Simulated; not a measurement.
`O[Si](O)(O)Cl` + `O[SiH](O)C[SiH](O)F` → `O[SiH](F)[Si](O)(O)O` + `O[SiH](O)CCl`  (redistribution)

Calculated with an electronic-structure code (gas phase, PBE0-D4/def2-TZVP geometries, no zero-point term in ΔE). CCSD(T)/CBS is the MP2 limit (def2-TZVPP, def2-QZVPP) plus CCSD(T) − MP2 in def2-TZVPP, frozen cores. Functionals use def2-TZVPP. B3LYP here is the variant with VWN-RPA as its local correlation; programs differ in this. One conformer a species, not always the lowest.

```
             level  ΔE (kJ/mol)  difference from CCSD(T)/CBS
            PBE-D4        225.0                        -18.7
         r2SCAN-D4        248.9                          5.2
           PBE0-D4        237.5                         -6.2
           ωB97X-V        239.5                         -4.2
               PBE        221.1                        -22.6
            r2SCAN        248.1                          4.4
              PBE0        234.3                         -9.4
             B3LYP        228.4                        -15.3
     HF/def2-TZVPP        243.3                         -0.4
    MP2/def2-TZVPP        256.8                         13.1
SCS-MP2/def2-TZVPP        246.6                          2.9
   CCSD/def2-TZVPP        245.3                          1.6
CCSD(T)/def2-TZVPP        245.2                          1.5
     HF/def2-QZVPP        242.9                         -0.8
      HF/CBS(def2)        242.9                         -0.8
    CCSD/CBS(def2)        243.9                          0.2
       CCSD(T)/CBS        243.7                            0
```

Largest T1 diagnostic among the species: 0.012.

From PBE to PBE0 (25 % exact exchange), in def2-TZVPP and without D4, ΔE moves by +13.2 kJ/mol. The D4 term adds +6.3 kJ/mol with B3LYP and +3.2 kJ/mol with PBE0; it sums over pairs of atoms, weighted by their polarisabilities, and B3LYP, whose exchange is more repulsive, gets the larger term.

CCSD(T)/CBS has its own doubt, a few kJ/mol and more with outer-core shells, so smaller differences from it don't rank the levels.

Wall-clock times of runs on species here (8 to 14 atoms): PBE-D4/def2-TZVPP single point (4 runs), 1.6 to 7 s each on 2 to 4 threads, plus one NVIDIA H100 GPU for 2 of the runs; r2SCAN-D4/def2-TZVPP single point (4 runs), 2.5 to 8.5 s each on 2 to 4 threads, plus one NVIDIA H100 GPU for 2 of the runs; PBE0-D4/def2-TZVP relaxation (4 runs), 17 to 68 s each on 2 to 4 threads, plus one NVIDIA H100 GPU for 2 of the runs; PBE0-D4/def2-TZVP vibrational analysis, 70 s on 4 threads. The processor was AMD EPYC 7R13. The hosts and some GPUs were shared, so the times are rough. The program was a development build.
